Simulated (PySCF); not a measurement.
Geometry:
| atom | x (Å) | y (Å) | z (Å) |
| --- | --- | --- | --- |
| C1 | 0.277 | 2.012 | 1.291 |
| C2 | -0.058 | 1.370 | -0.044 |
| C3 | 1.126 | 1.401 | -1.033 |
| C4 | 1.831 | 0.051 | -0.798 |
| N5 | 0.936 | -0.664 | 0.107 |
| Si6 | 1.321 | -1.629 | 1.495 |
| N7 | -0.341 | -0.061 | 0.116 |
| C8 | -1.203 | -0.590 | -0.904 |
| C9 | -2.677 | -0.478 | -0.666 |
| C10 | -1.996 | -1.812 | -0.574 |
| H11 | -0.560 | 1.898 | 1.996 |
| H12 | 0.489 | 3.085 | 1.165 |
| H13 | 1.164 | 1.542 | 1.742 |
| H14 | -0.953 | 1.851 | -0.468 |
| H15 | 1.788 | 2.261 | -0.857 |
| H16 | 0.765 | 1.476 | -2.070 |
| H17 | 2.826 | 0.170 | -0.340 |
| H18 | 1.980 | -0.487 | -1.752 |
| H19 | 2.757 | -2.023 | 1.350 |
| H20 | 0.484 | -2.866 | 1.561 |
| H21 | 1.139 | -0.903 | 2.794 |
| H22 | -0.856 | -0.493 | -1.945 |
| H23 | -2.982 | -0.007 | 0.272 |
| H24 | -3.328 | -0.272 | -1.519 |
| H25 | -2.165 | -2.544 | -1.367 |
| H26 | -1.851 | -2.237 | 0.422 |

Geometry: PBE0-D3(BJ)/def2-SVP; GIAO absolute shieldings from PySCF 2.14, gas phase, non-relativistic, averaged over equivalent atoms.

At PBE0/pcSseg-1 (257 basis functions, 78 s wall time on 1 thread of an Arm Neoverse V1, shared host):
| atoms | σ (ppm) |
| --- | --- |
| C2 | 121.5 |
| C4 | 136.8 |
| C8 | 147.3 |
| C3 | 151.4 |
| C1 | 161.4 |
| C10 | 175.3 |
| C9 | 177.4 |
| N7 | 124.8 |
| N5 | 187.6 |
| Si6 | 401.1 |
| H19/H20/H21 | 26.49 |
| H18 | 27.84 |
| H14 | 28.18 |
| H17 | 28.28 |
| H16 | 29.18 |
| H22 | 29.38 |
| H15 | 29.82 |
| H11/H12/H13 | 30.33 |
| H26 | 30.35 |
| H25 | 30.82 |
| H23 | 30.83 |
| H24 | 30.92 |

Predict the values at B3LYP/pcSseg-1 on the same geometry.

Results:


```csv
atoms,σ at B3LYP/pcSseg-1,change
C2,114.7,-6.8
C4,130.8,-6.0
C8,141.4,-5.9
C3,145.4,-6.0
C1,155.5,-5.9
C10,170.0,-5.3
C9,172.2,-5.2
N7,116.3,-8.5
N5,179.4,-8.2
Si6,392.0,-9.1
H19/H20/H21,26.70,+0.21
H18,27.91,+0.07
H14,28.29,+0.11
H17,28.38,+0.10
H16,29.29,+0.11
H22,29.49,+0.11
H15,29.94,+0.12
H11/H12/H13,30.43,+0.10
H26,30.49,+0.14
H25,30.95,+0.13
H23,30.96,+0.13
H24,31.04,+0.12
```

The largest change is at Si6 (silicon bonded to N, 3 H). Cost: 257 basis functions, 74 s wall time on 1 thread of an Arm Neoverse V1, shared host. The order of the carbon signals is the same at both levels.
